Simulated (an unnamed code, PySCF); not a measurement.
Species: C2HClF3, charge 0, multiplicity 2. It need not be the lowest isomer of its formula. 
Coordinates optimised at B3LYP-D3(BJ)/def2-TZVP (unnamed code):
SMILES: FC(F)(F)[CH]Cl
```xyz
7

C     -0.7386    -0.3504    -0.4490
C      0.7112    -0.2614    -0.1418
F      1.2192     0.9650    -0.3855
F      1.3852    -1.1440    -0.9025
F      0.9865    -0.5386     1.1506
Cl    -1.8261     0.6583     0.3499
H     -1.1092    -1.0622    -1.1675
```
Charge 0, spin multiplicity 2.

Dipole moments at this geometry, in debye (magnitudes).

```
level                    program  dipole (D)
-----------------------  -------  ----------
SVWN5/def2-TZVPD           PySCF        1.86
PBE/def2-TZVPD           unnamed        1.77
BLYP/def2-TZVPD          unnamed        1.82
r2SCAN/def2-TZVPD        unnamed        1.79
B97M-V/def2-TZVPD        unnamed        1.80
PBE0/def2-TZVPD          unnamed        1.86
r2SCAN0/def2-TZVPD       unnamed        1.88
LC-wPBE/def2-TZVPD       unnamed        1.88
wB97M-V/def2-TZVPD       unnamed        1.89
CCSD(T)/aug-cc-pV(D+d)Z  unnamed        1.87
```
